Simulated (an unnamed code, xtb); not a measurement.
Bond length: GFN2-xTB against B3LYP (VWN5) for 7 species with C–Si bonds (Å; each level at its own relaxed geometries; xtb for GFN2-xTB; the unnamed code for the rest; where no basis is named, def2-SVP; DFT functionals carry a dispersion term only where D3 is named).

| species | quantity | GFN2-xTB |
|---|---|---|
| Si(Me)3(Vi), singlet | mean C–Si bond | 1.905 |
| Si(Ph)(OMe)3, singlet | mean C–Si bond | 1.888 |
| Si(Me)(OMe)3, singlet | mean C–Si bond | 1.896 |
| Si(Me)2(NMe2)2, singlet | mean C–Si bond | 1.911 |
| Si(Me)2(OMe)2, singlet | mean C–Si bond | 1.896 |
| bis(trimethylsilyl) selenide, singlet | mean C–Si bond | 1.907 |
| hexamethylcyclotrisiloxane, singlet | mean C–Si bond | 1.895 |

Q: Predict the sign and size of the difference between GFN2-xTB and B3LYP (VWN5) for these rows.

A: Over these rows GFN2-xTB lies above B3LYP (VWN5) in 7 and below it in 0. Mean signed difference +0.022 Å (median +0.021), mean absolute 0.022 Å. Range: +0.013 (Si(Me)3(Vi), singlet) to +0.034 (Si(Me)(OMe)3, singlet); nearest: Si(Me)3(Vi), singlet.

| species | quantity | GFN2-xTB | PBE | B3LYP (VWN5) | GFN2-xTB − B3LYP (VWN5) |
|---|---|---|---|---|---|
| Si(Me)3(Vi), singlet | mean C–Si bond | 1.905 | 1.895 | 1.892 | +0.013 |
| bis(trimethylsilyl) selenide, singlet | mean C–Si bond | 1.907 | 1.894 | 1.890 | +0.016 |
| Si(Me)2(NMe2)2, singlet | mean C–Si bond | 1.911 | 1.895 | 1.891 | +0.019 |
| Si(Ph)(OMe)3, singlet | mean C–Si bond | 1.888 | 1.870 | 1.867 | +0.021 |
| hexamethylcyclotrisiloxane, singlet | mean C–Si bond | 1.895 | 1.875 | 1.871 | +0.024 |
| Si(Me)2(OMe)2, singlet | mean C–Si bond | 1.896 | 1.875 | 1.871 | +0.025 |
| Si(Me)(OMe)3, singlet | mean C–Si bond | 1.896 | 1.866 | 1.862 | +0.034 |

B3LYP (VWN5) is itself an approximate functional, so these are differences between two approximations. How the rows were picked: each rests on the lowest structure that B3LYP (VWN5) found for a species, here main-group singlets alone whose bonds of this kind lie within 0.06 Å of each other, and only if it has the bonds drawn (isomer and cluster sets apart). 8 such values of this class stand on points that pass the checks (modes over 15 cm⁻¹, clear bonding, no singlet with degenerate open orbitals and, where defined, T1 under 0.022 for singlets or 0.03 for open shells and <S²> within 0.1 of the pure value); species with a large T1 in CCSD(T) are not taken. For 7 of them GFN2-xTB reaches like points (same bonds, angles within 12°, torsions within 30°, angle sums at three-coordinate atoms within 8°) that pass too; the other 1 are left out, so the spread may be understated. All of them are shown. Differences are taken before rounding.
